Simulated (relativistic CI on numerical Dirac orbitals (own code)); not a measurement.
Radial parameters of Cm⁶²⁺

These numbers are calculated, not measured: Dirac-Coulomb-Breit CI, orbitals from a KLI potential per configuration, QED by a radiative potential, unscaled Slater integrals (own radial code, finite nucleus).

Slater integrals F^k, G^k are unscaled and averaged over j, outside the closed core [Ar] 3d10; ζ comes from projecting the Hamiltonian with its Breit term on Σ l·s of the shell.

- 4s²4p⁴: F^2(4p,4p) = 354240, ζ(4p) = 2.0912e+06 cm⁻¹; <r>(4p) = 0.2825, <r^2>(4p) = 0.09082 (bohr units).
- 4s²4p³4d: F^2(4p,4p) = 354200, ζ(4p) = 2.0931e+06, F^2(4p,4d) = 350820, G^1(4p,4d) = 428710, G^3(4p,4d) = 275770, ζ(4d) = 250420 cm⁻¹; <r>(4p) = 0.2825, <r^2>(4p) = 0.09084, <r>(4d) = 0.2809, <r^2>(4d) = 0.09041 (bohr units).
- 4s4p⁵: G^1(4s,4p) = 462910, ζ(4p) = 2.0901e+06 cm⁻¹; <r>(4s) = 0.2709, <r^2>(4s) = 0.08286, <r>(4p) = 0.2825, <r^2>(4p) = 0.09084 (bohr units).

Averages of the first 10 configurations, taken without configuration mixing, which lowers the lowest level and can move excited configurations by several eV; other configurations of the list can lie among them:

```csv
Configuration,Parity,States,Average energy above the lowest level (eV)
4s²4p⁴,even,15,263.2
4s²4p³4d,odd,200,681.3
4s4p⁵,odd,12,700.1
4p⁶,even,1,1152.8
4s²4p³4f,even,280,995.1
4s4p⁴4d,even,300,1111.3
4s4p⁴4f,odd,420,1425.3
4s²4p²4d4f,odd,2100,1414.5
4s4p³4d²,odd,1800,1527.1
4p⁵4d,odd,60,1557.2
```

The run behind this needed 3 s of wall time on one thread of Arm Neoverse V1. The host was shared with other jobs.
